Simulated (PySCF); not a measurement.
## Finite-field polarisability of N²⁺ (nitrogen, charge +2)

[He] 2s2 2p1, 2P determinant. Computed with PySCF 2.14 in dyall-acv3z (15s9p4d2f, 76 functions), with no relativity, point nucleus. Frozen: 1s2. Energy changes in a uniform field (μhartree):

```tsv
axis	F (au)	HF	MP2	CCSD	CCSD(T)
x	0.0084	-99.642	-91.016	-88.394	-88.336
x	0.0168	-398.541	-364.139	-353.601	-353.368
y	0.009	-100.930	-95.144	-91.518	-91.469
y	0.018	-403.682	-380.570	-366.070	-365.873
```

By symmetry the remaining axis equals x.

(1) Derive α along x at CCSD(T) from the two fields.

(2) And the mean polarisability at each level?

Answers

(1) With ΔE = −αF²/2 − γF⁴/24, α = −(16 ΔE(F) − ΔE(2F))/(6F²) = 2.504 bohr³.

(2) The components xx, yy, zz at CCSD(T) are 2.504, 2.258, 2.504, the third axis being equal by symmetry to one of the two computed. Means: HF 2.714, MP2 2.503, CCSD 2.424, CCSD(T) 2.422 bohr³.
